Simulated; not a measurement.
HBe, charge +1, singlet, at a GFN2-xTB geometry (such geometries of metal compounds can be far from the true shape) (a state made from the parent by changing its charge), atoms displaced at random by about 0.08 Å a coordinate; R2SCAN/def2-TZVP, gradient run with an electronic-structure code.

The program was given this input:
Input:
```yaml
crystal:
  periodic: [false, false, false]
  atoms:
    - {symbol: Be, position_ang: [0.04691395, 0.01771557, -0.07992982]}
    - {symbol: H, position_ang: [-0.06105690, 0.00562430, 1.07255737]}
basis:
  gaussian:
    orbitals: def2-TZVP
hamiltonian:
  xc: r2scan
total_charge: 1
output: {forces: true}
```

Output, abridged:

```
Functional definition: r2SCAN
185 factors; their error is unknown
mean field evaluation 1: about -404.9757 eV, gradient 1.8e1 eV
mean field evaluation 2: about -405.8952 eV, gradient 6.9e0 eV
mean field evaluation 4: about -406.0688 eV, gradient 1.3e-1 eV
mean field evaluation 8: about -406.0659 eV, gradient 1.3e-3 eV
mean field -406.06590158 eV, -14.9226466417 hartree, gradient 1.5e-5 eV, S^2 0.000000; 0 other end points of the search recorded, 0 dependent functions left out
the calculation of the forces begins
reference -406.06590900 eV, -14.9226469144 hartree; 2, 2 occupied and 23, 23 virtual orbitals, 185 factors
Total energy: -406.06590900 eV, -14.9226469144 hartree
Atom 0 at     0.046914     0.017716    -0.079930 Å, force     0.356438     0.039916    -3.804641 eV/Å
Atom 1 at    -0.061057     0.005624     1.072557 Å, force    -0.356438    -0.039916     3.804641 eV/Å
Dipole moment:     0.072163     0.008081    -0.770271 e Å
```
